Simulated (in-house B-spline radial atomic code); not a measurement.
## Removing one electron from No2+

Closed shell [Rn] 5f14. Computed with an all-electron radial atomic-structure program (B-spline basis): Koopmans values of Dirac-Hartree-Fock plus a diagonal self-energy, in second order or with its direct term screened (direct RPA, with the hole-particle interaction, or full time-dependent Hartree-Fock), linearised in energy; no-pair Dirac-Coulomb Hamiltonian, finite nucleus. Shifts add to the Koopmans value (the ΔSCF shift is orbital relaxation alone); the final value takes TDHF screening with Breit and QED.

Command:
```bash
python run_mb.py task.json out
```
Settings (nuclear radius in fm, box in bohr, cutoff in hartree):
```
basis_form          2
Z                   102
core_configuration  [Rn] 5f14
rms_radius          5.89892
mass_number         259
speed_of_light      137.036
box_radius          16.642
lmax                7
intervals           63
virtual_cutoff      41616.0
```

Time taken, with all properties: 6.1 min on 1 thread of Arm Neoverse V2 (shared host).

Energies in eV:

| subshell | Koopmans | ΔSCF shift | second order | direct RPA | hole-particle | TDHF | Breit + QED | final |
| --- | --- | --- | --- | --- | --- | --- | --- | --- |
| 5f7/2 | 27.447 | -3.733 | ? | ? | ? | ? | ? | ? |
| 5f5/2 | 30.08 | -4.060 | -4.315 | -0.954 | -1.510 | -1.517 | 0.113 | 28.679 |

(1) What does the self-energy do to 5f7/2?

## Answers

(1) It shifts the removal energy by -3.760 eV in second order, -0.723 with direct RPA, -1.244 with the hole-particle term and -1.240 with TDHF screening (quasi-particle weight 0.932); Breit and QED add 0.163 eV. The final value is 26.370 eV, against 25.8 ± 0.4 eV (NIST, semi-empirical).
